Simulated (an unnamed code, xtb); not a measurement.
# CH2BF2+: which of two isomers lies lower

We compare I, `F[B+]CF`, a singlet, with II, `[CH2+]B(F)F`, a singlet. Both are isolated ions in the gas phase, relaxed with PBE0-D3(BJ)/def2-SVP; the shapes shown needn't be the lowest conformers.

I (Å):

```csv
atom,x (Å),y (Å),z (Å)
C,-1.4714,-1.7730,-0.8357
B,-2.2457,-0.4684,-1.0994
F,-2.8509,0.5695,-1.3324
F,-0.7536,-2.0652,-1.9386
H,-0.8314,-1.6209,0.0601
H,-2.2067,-2.5674,-0.5841
```

II (Å):

```xyz
6

C    -1.4188   -1.9981   -1.2481
B    -2.0205   -0.6521   -0.6097
F    -1.1600    0.2533   -0.2972
F    -3.3008   -0.6184   -0.4768
H    -1.1169   -2.8665   -0.6318
H    -1.2744   -2.1275   -2.3379
```

Problem. Estimate E(II) − E(I) at the level CCSD(T)/def2-TZVPP.

Solution. Calculated at CCSD(T)/def2-TZVPP: E(II) − E(I) = −14.4 kcal/mol, so structure II lies lower.

The same difference at several levels:

| level | geometry | E(II) − E(I) (kcal/mol) | departure from the last row (kcal/mol) | job, with rough time for the two |
| --- | --- | --- | --- | --- |
| PBE0-D3(BJ)/def2-SVP | PBE0-D3(BJ)/def2-SVP | −12.4 | +2.0 | optimisation, 94 s |
| HF/def2-TZVPP | PBE0-D3(BJ)/def2-SVP | −26.6 | −12.2 | part of the CCSD(T) run |
| MP2/def2-TZVPP | PBE0-D3(BJ)/def2-SVP | −12.5 | +1.9 | part of the CCSD(T) run |
| CCSD(T)/def2-TZVPP | PBE0-D3(BJ)/def2-SVP | −14.4 |  | single point, 3.2 min |

As drawn, II has 1 B–F in place of 1 C–F.

None of the levels shown reverses the order. The largest departure from CCSD(T)/def2-TZVPP is that of HF/def2-TZVPP, 12.2 kcal/mol. Levels run at GFN2-xTB geometries aren't shown.

With harmonic frequencies from PBE0-D3(BJ)/def2-SVP (ideal gas, rigid rotor, one conformer each, 298.15 K, 1 atm): the zero-point term adds −1.2 kcal/mol; ΔH is −15.4 and ΔG −15.3 kcal/mol.

The correlated steps freeze 4 core orbitals. Codes used: unnamed code; the last row on 1 thread of AMD EPYC (Zen 3) on a shared host.

Run times: 12 timed runs behind this (inputs of 6 atoms) needed 0.64 s to 2.3 min of wall time each (median 20 s), on one thread of AMD EPYC (Zen 3). The machines were shared, and the unnamed code was a development build.
